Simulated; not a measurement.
Q: The copernicium ion Cn33+ is in [Xe] 4f14 5d10 5f(5/2: 1, 7/2: 0). Calculated with a radial shooting solver on a logarithmic mesh with Libxc functionals: Dirac Kohn-Sham, PBE, spin-unpolarised, spherical densities, finite nucleus; Fermi nuclear charge, rms radius of each element as measured or else 0.836 A^(1/3) + 0.57 fm. Sub-shells are occupied by j as written (lower j first in brackets). One electron is removed from 5f5/2, 5d3/2, 5d5/2, 5p3/2 in turn, with full relaxation. Which removal costs least, and what does each cost?

A: 5f5/2 953.50 eV; 5d5/2 1154.7 eV; 5d3/2 1192.7 eV; 5p3/2 1356.5 eV. The 5f5/2 electron leaves first.

Time and hardware: 5 timed runs behind this needed 0.14 to 0.18 s of wall time each (median 0.15 s), on one thread (processor not recorded).
